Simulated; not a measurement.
Species: Ds I. Configuration: [Rn] 5f14 6d9 7s1 (a chosen configuration; the ground configuration is not known). Calculated with a radial shooting solver on a logarithmic mesh with Libxc functionals: scalar-relativistic Kohn-Sham, BP86, spin-polarised, spherical densities, point nucleus; open shells are filled with parallel spins first (spin-orbit coupling, left out, can overturn this in heavy ions).

Local quantities along the radius. ELF = 1/(1 + alpha^2) is the electron localisation function; alpha = (tau - tau_W)/tau_unif compares the Pauli kinetic energy density with that of the uniform gas (summed over spins). tau is taken from the large components.

```
   r/bohr * ELF (the largest magnitude, 1, reaches the edge; | marks zero)
0.0008552 |                                                      *
 0.001168 |                                                      *
 0.001596 |                                                      *
  0.00218 |                                                      *
 0.002979 |                                                      *
 0.004102 |                                                     *
 0.005604 |                                                   *
 0.007656 |                                           *
  0.01046 |                          *
  0.01429 |                 *
  0.01952 |                           *
  0.02667 |                                       *
  0.03644 |                                      *
  0.04978 |                      *
    0.068 |                       *
   0.0929 |                                     *
   0.1269 |                          *
   0.1748 |                      *
   0.2388 |                                      *
   0.3262 |                      *
   0.4457 |                        *
   0.6088 |                                  *
   0.8318 |                        *
    1.136 |                           *
    1.552 |                            *
    2.121 |                      *
    2.897 |                *
    3.958 |      *
    5.407 |*
    7.387 *
```

On this mesh the ELF has minima near r = 0.014, 0.058, 0.15, 0.38, 0.97 bohr, which separate the shells, and maxima near 0.031 (0.75), 0.093 (0.69), 0.24 (0.70), 0.61 (0.63), 1.3 (0.54).

Time and hardware: the calculation behind this took 0.41 s (wall time) on one thread (processor not recorded).
